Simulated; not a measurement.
Consider the ligand exchange at the Si–S bond: `[SiH3]O[SiH2]S` + H–F → `F[SiH2]O[SiH3]` + H₂S.

Computed with an electronic-structure code on PBE0-D4/def2-TZVP structures; ΔE is electronic, products minus reactants. CCSD(T)/CBS is the MP2 limit (def2-TZVPP, def2-QZVPP) plus CCSD(T) − MP2 in def2-TZVPP, frozen cores. This one scheme is used for every species. Functionals use def2-TZVPP. B3LYP here is the variant with VWN-RPA as its local correlation; programs differ in this. One conformer a species, not always the lowest.

CCSD(T)/CBS gives -83.8 kJ/mol.

(1) Another level gave -84.5 kJ/mol. Which?
A. SCS-MP2/def2-TZVPP
B. B3LYP/def2-TZVPP
C. PBE/def2-TZVPP
D. r2SCAN0-D4/def2-TZVPP

(2) What do rigid-rotor, harmonic-oscillator terms from PBE0-D4/def2-TZVP frequencies (298.15 K, 1 bar) make of the CCSD(T)/CBS value? (Estimate.)

Largest T1 diagnostic among the species: 0.011.

Results:

(1) D. r2SCAN0-D4 -84.5, B3LYP -97.6, PBE -77.1, SCS-MP2/def2-TZVPP -91.1 kJ/mol.

(2) The calculation gave: ΔZPE = -2.8 kJ/mol, ΔH = -87.6 kJ/mol, ΔS = 15 J/(mol·K), ΔG = -92.3 kJ/mol. Modes under 50 cm⁻¹ make the entropy rough.

Leaving LDA and LC-ωPBE aside and taking each functional with its dispersion term where it has one, the values, not all of them listed here, spread over 29.2 kJ/mol, from CAM-B3LYP-D4 to revPBE-D4. In def2-TZVPP, CCSD(T) changes the Hartree–Fock value by +24.7 kJ/mol (the triples alone add +4.6 kJ/mol) and MP2 by +29.1 kJ/mol.

Wall times of runs on species here (2 to 10 atoms): revPBE-D4/def2-TZVPP single point (4 runs), 0.15 to 2.4 s each; LC-wPBE/def2-TZVPP single point, 2.8 s; CCSD(T)/def2-QZVPP single point (2 runs), 0.75 to 8 s each; PBE0-D4/def2-TZVP vibrational analysis (4 runs), 1.2 s to 2.7 min each. They ran on 2 threads of Intel Xeon Platinum 8559C (where recorded). Some hosts were shared, and the program was a development build.
